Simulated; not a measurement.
Values are calculated unless marked as measured or tabulated.
Eu3+, configuration [Xe] 4f6. Level of theory: Dirac Kohn-Sham, XLYP, spin-unpolarised, spherical densities, finite nucleus; open shells fill j = l - 1/2 first; Fermi nuclear charge, rms radius 5.1115 fm (a radial shooting solver on a logarithmic mesh with Libxc functionals).

X-ray form factor f0, the Fourier transform of the density (f0(0) = 60):

sin(theta)/lambda (1/angstrom),f0 (electrons)
0.05,59.350
0.1,57.516
0.15,54.801
0.2,51.592
0.25,48.239
0.3,44.994
0.4,39.286
0.5,34.666
0.6,30.850
0.8,24.847
1,20.628
1.25,17.266
1.5,15.016
2,11.353

Run time: the run behind this needed 0.16 s of wall time on one thread (processor not recorded).
